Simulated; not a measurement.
The hassium ion Hs3+, 105 electrons, occupied as [Rn] 5f14 6d4 7s1.

All-electron calculation, non-relativistic Kohn-Sham, SCAN, spin-polarised, spherical densities, point nucleus; open shells are filled with parallel spins first (spin-orbit coupling, left out, can overturn this in heavy ions); meta-GGA in the generalised Kohn-Sham scheme; relativity is left out, which matters for an element this heavy. Program: a radial shooting solver on a logarithmic mesh with Libxc functionals.

Energy parts (hartree):
total: -37558.9381
kinetic: 37552.6562
electron-nucleus: -88950.9573
Hartree: 14406.7592
exchange-correlation: -567.3961

Orbitals (lengths in bohr, moments of r in powers of bohr; r(90%) holds 90 % of the orbital's charge):
orbital,occ.,eigenvalue (hartree),r(90%),<r>,<r^2>
1s up,1,-5155.878,0.0248,0.01399,0.0002613
1s down,1,-5155.877,0.0248,0.01399,0.0002613
2s up,1,-925.8470,0.0890,0.05817,0.003961
2s down,1,-925.8444,0.0890,0.05817,0.003961
2p up,3,-900.4161,0.0788,0.04897,0.002897
2p down,3,-900.4122,0.0788,0.04897,0.002897
3s up,1,-247.5274,0.208,0.1430,0.02329
3s down,1,-247.5270,0.208,0.1430,0.02328
3p up,3,-234.5394,0.201,0.1352,0.02110
3p down,3,-234.5392,0.201,0.1352,0.02110
3d up,5,-210.2998,0.179,0.1165,0.01575
3d down,5,-210.2981,0.179,0.1165,0.01575
4s up,1,-69.33213,0.420,0.2964,0.09872
4s down,1,-69.32902,0.420,0.2964,0.09871
4p up,3,-62.96181,0.421,0.2938,0.09765
4p down,3,-62.95769,0.421,0.2938,0.09764
4d up,5,-51.04845,0.419,0.2857,0.09347
4d down,5,-51.04244,0.419,0.2857,0.09347
4f up,7,-34.40797,0.401,0.2647,0.08067
4f down,7,-34.40163,0.401,0.2647,0.08066
5s up,1,-17.23112,0.822,0.5863,0.3833
5s down,1,-17.22074,0.821,0.5863,0.3833
5p up,3,-14.49029,0.851,0.6024,0.4063
5p down,3,-14.47957,0.850,0.6023,0.4061
5d up,5,-9.55928,0.925,0.6422,0.4665
5d down,5,-9.54607,0.923,0.6416,0.4655
5f up,7,-3.41730,1.16,0.7628,0.6789
5f down,7,-3.39162,1.15,0.7582,0.6693
6s up,1,-3.57568,1.78,1.265,1.778
6s down,1,-3.47236,1.77,1.257,1.756
6p up,3,-2.72498,1.96,1.378,2.120
6p down,3,-2.61157,1.94,1.365,2.078
6d up,4,-1.41308,2.57,1.752,3.480
7s up,1,-1.02926,3.93,2.805,8.702

The highest occupied level is 7s up at -28.008 eV. For comparison, the ionisation energy in NIST's Atomic Spectra Database is 37.7 eV (semi-empirical). In exact Kohn-Sham theory the highest level is minus the ionisation energy, but local and semilocal functionals leave it too shallow, through self-interaction and a potential that decays too fast; potentials with the right tail come closer. Summed over all electrons, <r^2> = 59.25 bohr^2, which gives a Langevin (diamagnetic) susceptibility term of -46.9 x 10^-6 cm^3/mol.

Empty levels of this run are not shown, since the potential may be unsettled where no density lies.

Run time: the calculation behind this took 0.25 s of wall time on one thread (processor not recorded).
